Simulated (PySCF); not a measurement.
All values below come from ωB97X-D3(BJ)/def2-TZVP // B3LYP-D3(BJ)/def2-TZVP in PySCF.

```python
import json, numpy as np
from pyscf import gto, dft
from fastk import lowrank_exchange
atoms = """
C     -0.906259    -0.090845     0.037617
Ga     1.058366     0.135444    -0.046833
H     -1.255747    -0.650895    -0.833020
H     -1.435742     0.859751     0.082036
H     -1.169933    -0.680383     0.919664
H      1.983593    -1.133675    -0.181007
H      1.725723     1.560602     0.021544
"""
def scf(charge, spin, dm0=None):
    mol = gto.M(atom=atoms, basis='def2-tzvp', ecp={}, charge=charge, spin=spin, verbose=4, max_memory=5040)
    mf = dft.KS(mol, xc='wb97x-d3bj').density_fit(auxbasis="def2-universal-jkfit")
    mf.grids.level = 3
    mf.conv_tol = 1e-8
    mf.max_cycle = 60
    mf.kernel(dm0)
    if not mf.converged:
        mf = mf.newton().run(mf.mo_coeff, mf.mo_occ).undo_soscf()
    return mf
mf = scf(0, 0)
lowrank_exchange(mf)  # same exchange matrices as the stock routine, built faster for response steps
e, occ = np.ravel(mf.mo_energy), np.ravel(mf.mo_occ)
ev = 27.211386245988
occupied, empty = np.sort(e[occ > 0]) * ev, np.sort(e[occ == 0]) * ev
print("highest occupied levels (eV):", np.round(occupied[-6:], 3))
print("lowest empty levels (eV):", np.round(empty[:6], 3))
res = dict(converged=bool(mf.converged), energy=mf.e_tot, dispersion=float(mf.get_dispersion()) if mf.do_disp() else 0.0, nlc=bool(mf.do_nlc()), nao=mf.mol.nao, cycles=mf.cycles,
           occupied=occupied[-8:].tolist(), empty=empty[:8].tolist(), dipole=mf.dip_moment().tolist(), s2=float(mf.spin_square()[0]),
           mulliken=mf.mulliken_pop(verbose=3)[1].tolist(), meta_lowdin=mf.mulliken_meta(verbose=3)[1].tolist())
mf.grids = dft.gen_grid.Grids(mf.mol).set(level=1).build()  # coarser grid for the response steps
for singlet, n in ((True, 6), (False, 3)):
    td = mf.TDA(); td.singlet = singlet; td.nstates = n; td.conv_tol = 1e-4; td.kernel(); td.analyze(verbose=3)
    res["singlets" if singlet else "triplets"] = dict(e=(td.e * ev).tolist(), converged=np.ravel(td.converged).tolist(), f=td.oscillator_strength().tolist() if singlet else None)
dm = mf.make_rdm1()
res["vertical"] = []
for charge, spin in [(1, 1)]:
    ion = scf(charge, spin, np.array([dm / 2, dm / 2]) if dm.ndim == 2 else dm.sum(0))
    res["vertical"].append(dict(charge=charge, spin=spin, energy=ion.e_tot, converged=bool(ion.converged), s2=float(ion.spin_square()[0]), homo=float(np.ravel(ion.mo_energy)[np.ravel(ion.mo_occ) > 0].max() * ev)))
json.dump(res, open("result.json", "w"))
```

Output (fastk is a local helper that only speeds up exchange builds; the second block of atomic charges is the meta-Löwdin one):

```
nuclear repulsion = 102.410349256566
number of shells = 47
number of NR pGTOs = 186
number of NR cGTOs = 109
basis = def2-tzvp
ecp = {}

******** <class 'pyscf.df.df_jk.DFRKS'> ********
method = DFRKS
initial guess = minao
damping factor = 0
level_shift factor = 0
DIIS = <class 'pyscf.scf.diis.CDIIS'>
diis_start_cycle = 1
diis_space = 8
diis_damp = 0
SCF conv_tol = 1e-08
SCF conv_tol_grad = None
SCF max_cycles = 60
direct_scf = False
XC library pyscf.dft.libxc version 7.1.2
    S. Lehtola, C. Steigemann, M. J. T. Oliveira, and M. A. L. Marques,  SoftwareX 7, 1–5 (2018)
XC functionals = wb97x-d3bj
    N. Mardirossian and M. Head-Gordon,  Phys. Chem. Chem. Phys. 16, 9904–9924 (2014)
radial grids:
    Treutler-Ahlrichs [JCP 102, 346 (1995); DOI:10.1063/1.469408] (M4) radial grids

becke partition: Becke, JCP 88, 2547 (1988); DOI:10.1063/1.454033
grids dens level: 3
symmetrized grids: False
small_rho_cutoff = 0
Initial guess from minao.
tot grids = 84064
******** <class 'pyscf.df.df.DF'> ********
auxbasis = def2-universal-jkfit
Create RSH-DF object <pyscf.df.df.DF object at 0x13e52b871410> for omega=0.3
******** <class 'pyscf.df.df.DF'> ********
auxbasis = auxmol.basis = def2-universal-jkfit
Calc dispersion correction with DFTD3.
Parameters: xc=wb97x, version=d3bj, atm=False
init E= -1965.2711898769
  HOMO = -0.313016349699822  LUMO = -0.0248306057008847  gap/eV = 7.84193
cycle= 1 E= -1965.90992419897  delta_E= -0.639  |g|= 0.66  |ddm|= 1.76
  HOMO = -0.371179525259517  LUMO = 0.00154063438706231  gap/eV = 10.14223
cycle= 2 E= -1965.91161125979  delta_E= -0.00169  |g|= 0.74  |ddm|= 0.627
  HOMO = -0.381453394753318  LUMO = 0.0150309273594615  gap/eV = 10.78889
cycle= 3 E= -1965.95407946445  delta_E= -0.0425  |g|= 0.0272  |ddm|= 0.31
  HOMO = -0.386084295439017  LUMO = 0.0180239175095487  gap/eV = 10.99634
cycle= 4 E= -1965.95431854561  delta_E= -0.000239  |g|= 0.0156  |ddm|= 0.0424
  HOMO = -0.383256761994083  LUMO = 0.0185222053316139  gap/eV = 10.93296
cycle= 5 E= -1965.95438878115  delta_E= -7.02e-05  |g|= 0.00295  |ddm|= 0.0147
  HOMO = -0.383873138665375  LUMO = 0.018211037552323  gap/eV = 10.94127
cycle= 6 E= -1965.95439161699  delta_E= -2.84e-06  |g|= 0.000601  |ddm|= 0.00406
  HOMO = -0.383801933591695  LUMO = 0.018279916605394  gap/eV = 10.94120
cycle= 7 E= -1965.95439173356  delta_E= -1.17e-07  |g|= 9.73e-05  |ddm|= 0.000766
  HOMO = -0.383815973627038  LUMO = 0.0182738298116725  gap/eV = 10.94142
cycle= 8 E= -1965.95439174122  delta_E= -7.66e-09  |g|= 2.42e-05  |ddm|= 0.000264
  HOMO = -0.383816450401742  LUMO = 0.0182750317551807  gap/eV = 10.94147
Extra cycle  E= -1965.95439174155  delta_E= -3.31e-10  |g|= 1.66e-05  |ddm|= 6.48e-05
converged SCF energy = -1965.95439174155
highest occupied levels (eV): [-22.034 -14.976 -13.852 -13.724 -10.747 -10.444]
lowest empty levels (eV): [0.497 2.624 3.641 4.574 4.71  5.044]
Calc dispersion correction with DFTD3.
Parameters: xc=wb97x, version=d3bj, atm=False
Dipole moment(X, Y, Z, Debye): -0.63520, -0.07087,  0.02785
 ** Mulliken atomic charges  **
charge of    0C =     -0.55334
charge of    1Ga =      0.34691
charge of    2H =      0.13156
charge of    3H =      0.13545
charge of    4H =      0.13098
charge of    5H =     -0.09823
charge of    6H =     -0.09333
 ** Mulliken atomic charges  **
charge of    0C =     -0.57106
charge of    1Ga =      0.40391
charge of    2H =      0.12364
charge of    3H =      0.11844
charge of    4H =      0.12425
charge of    5H =     -0.10028
charge of    6H =     -0.09890
tot grids = 24960

******** <class 'pyscf.tdscf.rks.TDA'> for <class 'pyscf.df.df_jk.DFRKS'> ********
nstates = 6 singlet
deg_eia_thresh = 1.000e-03
wfnsym = None
conv_tol = 0.0001
eigh lindep = 1e-12
eigh level_shift = 0
eigh max_cycle = 100

Excitation energies (eV)
[5.34308468 5.5246108  8.20270494 8.60410027 9.08216795 9.3210043 ]

** Singlet excitation energies and oscillator strengths **
Excited State   1:      5.34308 eV    232.05 nm  f=0.0017
Excited State   2:      5.52461 eV    224.42 nm  f=0.0000
Excited State   3:      8.20270 eV    151.15 nm  f=0.3421
Excited State   4:      8.60410 eV    144.10 nm  f=0.0113
Excited State   5:      9.08217 eV    136.51 nm  f=0.0024
Excited State   6:      9.32100 eV    133.02 nm  f=0.0005

******** <class 'pyscf.tdscf.rks.TDA'> for <class 'pyscf.df.df_jk.DFRKS'> ********
nstates = 3 triplet
deg_eia_thresh = 1.000e-03
wfnsym = None
conv_tol = 0.0001
eigh lindep = 1e-12
eigh level_shift = 0
eigh max_cycle = 100

Excitation energies (eV)
[5.03643549 5.11845431 7.27247291]

** Triplet excitation energies and oscillator strengths **
Excited State   1:      5.03644 eV    246.17 nm  f=0.0000
Excited State   2:      5.11845 eV    242.23 nm  f=0.0000
Excited State   3:      7.27247 eV    170.48 nm  f=0.0000

nuclear repulsion = 102.410349256566
number of shells = 47
number of NR pGTOs = 186
number of NR cGTOs = 109
basis = def2-tzvp
ecp = {}

******** <class 'pyscf.df.df_jk.DFUKS'> ********
method = DFUKS
initial guess = minao
damping factor = 0
level_shift factor = 0
DIIS = <class 'pyscf.scf.diis.CDIIS'>
diis_start_cycle = 1
diis_space = 8
diis_damp = 0
SCF conv_tol = 1e-08
SCF conv_tol_grad = None
SCF max_cycles = 60
direct_scf = False
number electrons alpha = 21  beta = 20
XC library pyscf.dft.libxc version 7.1.2
    S. Lehtola, C. Steigemann, M. J. T. Oliveira, and M. A. L. Marques,  SoftwareX 7, 1–5 (2018)
XC functionals = wb97x-d3bj
    N. Mardirossian and M. Head-Gordon,  Phys. Chem. Chem. Phys. 16, 9904–9924 (2014)
radial grids:
    Treutler-Ahlrichs [JCP 102, 346 (1995); DOI:10.1063/1.469408] (M4) radial grids

becke partition: Becke, JCP 88, 2547 (1988); DOI:10.1063/1.454033
grids dens level: 3
symmetrized grids: False
small_rho_cutoff = 0
tot grids = 84064
******** <class 'pyscf.df.df.DF'> ********
auxbasis = def2-universal-jkfit
Create RSH-DF object <pyscf.df.df.DF object at 0x13e52b196c50> for omega=0.3
******** <class 'pyscf.df.df.DF'> ********
auxbasis = auxmol.basis = def2-universal-jkfit
Calc dispersion correction with DFTD3.
Parameters: xc=wb97x, version=d3bj, atm=False
init E= -1965.95439174155
  alpha nocc = 21  HOMO = -0.383815090778461  LUMO = 0.0182755051418937
  beta  nocc = 20  HOMO = -0.394945252525402  LUMO = -0.383815090778461

WARN: HOMO -0.383815090778461 >= LUMO -0.383815090778461

cycle= 1 E= -1965.52629576067  delta_E= 0.428  |g|= 0.239  |ddm|= 0.447
  alpha nocc = 21  HOMO = -0.658436409399201  LUMO = -0.227618331487708
  beta  nocc = 20  HOMO = -0.638414223585926  LUMO = -0.472391413315279
  HOMO = -0.638414223586  LUMO = -0.472391413315  gap/eV = 4.51771
cycle= 2 E= -1965.55323243552  delta_E= -0.0269  |g|= 0.188  |ddm|= 0.341
  alpha nocc = 21  HOMO = -0.648762693690443  LUMO = -0.204220916956633
  beta  nocc = 20  HOMO = -0.625645506493061  LUMO = -0.406820196561444
  HOMO = -0.625645506493  LUMO = -0.406820196561  gap/eV = 5.95454
cycle= 3 E= -1965.56831128106  delta_E= -0.0151  |g|= 0.0264  |ddm|= 0.104
  alpha nocc = 21  HOMO = -0.639173122964909  LUMO = -0.195814722234893
  beta  nocc = 20  HOMO = -0.615929168234306  LUMO = -0.391679991875939
  HOMO = -0.615929168234  LUMO = -0.391679991876  gap/eV = 6.10213
cycle= 4 E= -1965.56875121203  delta_E= -0.00044  |g|= 0.0167  |ddm|= 0.0344
  alpha nocc = 21  HOMO = -0.636449214885904  LUMO = -0.194242962161148
  beta  nocc = 20  HOMO = -0.613412607975075  LUMO = -0.388791724434785
  HOMO = -0.613412607975  LUMO = -0.388791724435  gap/eV = 6.11225
cycle= 5 E= -1965.56889501202  delta_E= -0.000144  |g|= 0.00616  |ddm|= 0.0161
  alpha nocc = 21  HOMO = -0.636736533343925  LUMO = -0.195104153989522
  beta  nocc = 20  HOMO = -0.613975134666333  LUMO = -0.388003002184654
  HOMO = -0.613975134666  LUMO = -0.388003002185  gap/eV = 6.14901
cycle= 6 E= -1965.56894134132  delta_E= -4.63e-05  |g|= 0.0019  |ddm|= 0.0101
  alpha nocc = 21  HOMO = -0.63648302523228  LUMO = -0.195088465073528
  beta  nocc = 20  HOMO = -0.614022412559478  LUMO = -0.38788951739571
  HOMO = -0.614022412559  LUMO = -0.387889517396  gap/eV = 6.15339
cycle= 7 E= -1965.56894926416  delta_E= -7.92e-06  |g|= 0.000602  |ddm|= 0.00408
  alpha nocc = 21  HOMO = -0.636305210189025  LUMO = -0.19511922787882
  beta  nocc = 20  HOMO = -0.614070484967666  LUMO = -0.387868054178089
  HOMO = -0.614070484968  LUMO = -0.387868054178  gap/eV = 6.15528
cycle= 8 E= -1965.56895052649  delta_E= -1.26e-06  |g|= 0.000235  |ddm|= 0.00174
  alpha nocc = 21  HOMO = -0.636210133895812  LUMO = -0.195101346535569
  beta  nocc = 20  HOMO = -0.614099334291879  LUMO = -0.387872750047283
  HOMO = -0.614099334292  LUMO = -0.387872750047  gap/eV = 6.15594
cycle= 9 E= -1965.56895073144  delta_E= -2.05e-07  |g|= 8.27e-05  |ddm|= 0.000743
  alpha nocc = 21  HOMO = -0.63616318169257  LUMO = -0.195086371140572
  beta  nocc = 20  HOMO = -0.614100724040217  LUMO = -0.387866093645002
  HOMO = -0.61410072404  LUMO = -0.387866093645  gap/eV = 6.15616
cycle= 10 E= -1965.56895076245  delta_E= -3.1e-08  |g|= 3.68e-05  |ddm|= 0.00032
  alpha nocc = 21  HOMO = -0.63616308115957  LUMO = -0.195088388887978
  beta  nocc = 20  HOMO = -0.61410704589689  LUMO = -0.387869349388776
  HOMO = -0.614107045897  LUMO = -0.387869349389  gap/eV = 6.15624
cycle= 11 E= -1965.56895077259  delta_E= -1.01e-08  |g|= 2.98e-05  |ddm|= 0.000132
  alpha nocc = 21  HOMO = -0.636160959135861  LUMO = -0.195088366572381
  beta  nocc = 20  HOMO = -0.614107488732959  LUMO = -0.387869322482736
  HOMO = -0.614107488733  LUMO = -0.387869322483  gap/eV = 6.15625
cycle= 12 E= -1965.56895078276  delta_E= -1.02e-08  |g|= 2.54e-05  |ddm|= 0.000148
  alpha nocc = 21  HOMO = -0.636160695487646  LUMO = -0.195089042454935
  beta  nocc = 20  HOMO = -0.614108436440645  LUMO = -0.387869987913025
  HOMO = -0.614108436441  LUMO = -0.387869987913  gap/eV = 6.15626
cycle= 13 E= -1965.56895080372  delta_E= -2.1e-08  |g|= 1.35e-05  |ddm|= 0.000442
  alpha nocc = 21  HOMO = -0.636159584907713  LUMO = -0.195088109360405
  beta  nocc = 20  HOMO = -0.614106756168088  LUMO = -0.387868419564803
  HOMO = -0.614106756168  LUMO = -0.387868419565  gap/eV = 6.15626
cycle= 14 E= -1965.56895081016  delta_E= -6.44e-09  |g|= 4.24e-06  |ddm|= 0.000353
  alpha nocc = 21  HOMO = -0.636159694090317  LUMO = -0.19508847661989
  beta  nocc = 20  HOMO = -0.614106621025396  LUMO = -0.387869538883962
  HOMO = -0.614106621025  LUMO = -0.387869538884  gap/eV = 6.15622
Extra cycle  E= -1965.5689508102  delta_E= -3.87e-11  |g|= 3.01e-06  |ddm|= 6.61e-06
converged SCF energy = -1965.5689508102  <S^2> = 0.75748607  2S+1 = 2.0074721
```

Cost: around 80 core-seconds (rough).
